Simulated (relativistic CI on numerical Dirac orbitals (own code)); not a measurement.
# Electric-dipole lines of Ra XXIII

Method of calculation: Dirac-Coulomb-Breit CI, orbitals from a KLI potential per configuration, model QED, unscaled Slater integrals (own radial code, finite nucleus).

Configuration list (outside the closed core [Kr] 4d10): 4f14 5s2 5p4, 4f14 5s 5p5, 4f14 5s2 5p3 5d, 4f14 5p6, 4f14 5s 5p4 5d, 4f14 5s2 5p3 5f, 4f13 5s2 5p5, 4f14 5s 5p4 5f, 4f14 5s2 5p3 5g, 4f14 5p5 5d, 4f14 5s2 5p3 6s, 4f14 5s 5p3 5d2, 4f14 5s 5p4 5g, 4f14 5s2 5p2 5d 5f, 4f14 5s2 5p3 6p, 4f13 5s2 5p4 5d, 4f14 5p5 6s, 4f14 5s 5p4 6s, 4f14 5s2 5p3 6d, 4f14 5s 5p3 5d 6s, 4f14 5s2 5p2 5f 6s, 4f14 5s2 5p2 5d2, 4f14 5s2 5p 5d3, 4f14 5s 5p2 5d3, 4f14 5s2 5p 5d2 5f, 4f14 5s 5p2 5d2 5f, 4f14 5p4 5d2, 4f14 5p3 5d3, 4f14 5p3 5d2 5f, 4f13 5p5 5d2, 4f14 5s2 5p2 5d 6s, 4f14 5s2 5p 5d2 6s, 4f14 5s 5p2 5d2 6s, 4f14 5s2 5p 5d 5f 6s, 4f14 5s 5p2 5d 5f 6s, 4f14 5p5 5f, 4f13 5p6 5f, 4f14 5s2 5p2 6s2, 4f14 5s2 5p 5d 6s2, 4f14 5s 5p2 5d 6s2, 4f14 5s2 5p 5f 6s2, 4f14 5s 5p2 5f 6s2. Double excitations out of closed p, d and f shells are left out; levels of such configurations are missing from the list, as are those of other unlisted configurations, and high levels can miss mixing partners. These lack a partner that the ground configuration has and come out too high: 4f13 5s2 5p4 5d, 4f14 5s2 5p3 5g, 4f14 5s 5p4 5g, 4f14 5s2 5p3 6p, 4f14 5s2 5p3 6d.

| λ vac (Å) | Lower | Upper | A (s⁻¹) | E lower (cm⁻¹) | E upper (cm⁻¹) |
| --- | --- | --- | --- | --- | --- |
| 83.084 | 4f14 5s2 5p3 5d 3F°_4 [10] | 4f14 5s2 5p2 5d2 3G_5 [148] | 5.50e+11 | 788257 | 1991858 |
| 83.418 | 4f14 5s2 5p3 5d 3F°_3 [8] | 4f14 5s2 5p2 5d2 5D_3 [122] | 9.36e+11 | 729255 | 1928042 |
| 83.554 | 4f14 5s2 5p3 5d 3F°_3 [8] | 4f14 5s2 5p2 5d2 5D_2 [121] | 9.59e+11 | 729255 | 1926083 |
| 83.690 | 4f14 5s2 5p3 5d 3F°_4 [10] | 4f14 5s2 5p2 5d2 3D_3 [144] | 9.38e+11 | 788257 | 1983139 |
| 83.826 | 4f14 5s2 5p3 5d 3G°_5 [29] | 4f14 5s2 5p2 5d2 3H_6 [369] | 7.41e+11 | 1175909 | 2368855 |
| 84.140 | 4f14 5s2 5p3 5d 3F°_4 [10] | 4f14 5s2 5p2 5d2 3F_4 [141] | 9.45e+11 | 788257 | 1976752 |
| 84.869 | 4f14 5s2 5p4 3P_2 [1] | 4f14 5s2 5p3 5d 3S°_1 [30] | 1.04e+12 | 0 | 1178286 |
| 85.058 | 4f14 5s2 5p4 3P_2 [1] | 4f14 5s2 5p3 5d 3D°_3 [28] | 1.01e+12 | 0 | 1175674 |
| 85.089 | 4f14 5s2 5p4 3P_2 [1] | 4f14 5s2 5p3 5d 3P°_2 [27] | 9.91e+11 | 0 | 1175238 |
| 85.165 | 4f14 5s2 5p3 5d 3F°_4 [26] | 4f14 5s2 5p2 5d2 3G_5 [353] | 9.21e+11 | 1168825 | 2343012 |
| 85.333 | 4f14 5s2 5p4 1S_0 [2] | 4f14 5s2 5p3 5d 3D°_1 [32] | 8.93e+11 | 41920 | 1213807 |
| 86.051 | 4f14 5s2 5p3 5d 3D°_3 [28] | 4f14 5s2 5p2 5d2 1G_4 [349] | 9.43e+11 | 1175674 | 2337781 |
| 86.098 | 4f14 5s2 5p4 1D_2 [4] | 4f14 5s2 5p3 5d 1F°_3 [56] | 8.78e+11 | 399631 | 1561095 |
| 86.197 | 4f14 5s2 5p3 5d 3D°_3 [12] | 4f14 5s2 5p2 5d2 1G_4 [153] | 6.27e+11 | 852512 | 2012647 |
| 88.678 | 4f14 5s2 5p3 5d 3F°_2 [5] | 4f14 5s2 5p2 5d2 5G_3 [100] | 5.87e+11 | 712780 | 1840452 |
| 88.794 | 4f14 5s2 5p3 5d 3F°_3 [8] | 4f14 5s2 5p2 5d2 3H_4 [103] | 5.09e+11 | 729255 | 1855452 |
| 97.210 | 4f14 5s2 5p3 5d 3G°_4 [20] | 4f14 5s2 5p3 5f 1H_5 [207] | 9.23e+11 | 1109732 | 2138434 |
| 98.617 | 4f14 5s2 5p3 5d 3F°_2 [5] | 4f14 5s2 5p3 5f 3F_3 [88] | 4.44e+11 | 712780 | 1726799 |
| 100.00 | 4f14 5s2 5p3 5d 3F°_3 [8] | 4f14 5s2 5p3 5f 3G_4 [89] | 3.56e+11 | 729255 | 1729254 |
| 102.38 | 4f14 5s2 5p3 5d 3D°_3 [28] | 4f14 5s2 5p3 5f 3F_4 [214] | 6.67e+11 | 1175674 | 2152413 |
| 104.42 | 4f14 5s2 5p3 5d 5D°_4 [23] | 4f14 5s2 5p3 5f 5F_5 [188] | 4.51e+11 | 1142877 | 2100570 |
| 106.36 | 4f14 5s2 5p3 5d 1D°_2 [38] | 4f14 5s2 5p3 5f 1F_3 [259] | 1.04e+12 | 1284749 | 2224992 |
| 107.31 | 4f14 5s2 5p4 1D_2 [4] | 4f14 5s 5p5 1P°_1 [39] | 6.45e+11 | 399631 | 1331500 |
| 107.56 | 4f14 5s2 5p3 5d 3F°_4 [10] | 4f14 5s2 5p3 5f 3G_5 [85] | 3.15e+11 | 788257 | 1717943 |
| 107.84 | 4f14 5s2 5p3 5d 1F°_3 [36] | 4f14 5s2 5p3 5f 1G_4 [241] | 7.86e+11 | 1268270 | 2195555 |
| 108.59 | 4f14 5s2 5p3 5d 3D°_3 [12] | 4f14 5s2 5p3 5f 3F_4 [94] | 5.65e+11 | 852512 | 1773402 |
| 110.36 | 4f14 5s2 5p4 3P_1 [3] | 4f14 5s2 5p3 5d 1D°_2 [38] | 4.23e+11 | 378600 | 1284749 |
| 113.46 | 4f14 5s2 5p4 3P_2 [1] | 4f14 5s 5p5 3P°_2 [14] | 2.31e+11 | 0 | 881349 |
| 115.12 | 4f14 5s2 5p4 1D_2 [4] | 4f14 5s2 5p3 5d 1F°_3 [36] | 3.98e+11 | 399631 | 1268270 |
| 117.30 | 4f14 5s2 5p4 3P_2 [1] | 4f14 5s2 5p3 5d 3D°_3 [12] | 2.93e+11 | 0 | 852512 |

Terms are leading LS components. Brackets give the number of a level in order of energy, since labels repeat. The list gives strong lines, with weight on those to low levels, without lines whose two gauges differ by over a factor of 2.5, among the lowest 400 of 9481 levels, so that lines to higher ones, which can be the strongest, are missing. Levels whose partners in the same complex of configurations lie outside the list can be far off, and so can their lines. Rates are taken at the computed energies, electric ones in the length gauge.

At this charge energies of transitions that change n are usually good to better than 1 %, and those within a shell (Δn = 0) to a few per cent.

LS names give the leading component of a level, which can be under half, so a name can repeat, a term be missing and a line seem to break the LS rules.

Run time: the calculation behind this took 15 s on one thread of Arm Neoverse V2. The host was shared with other jobs.
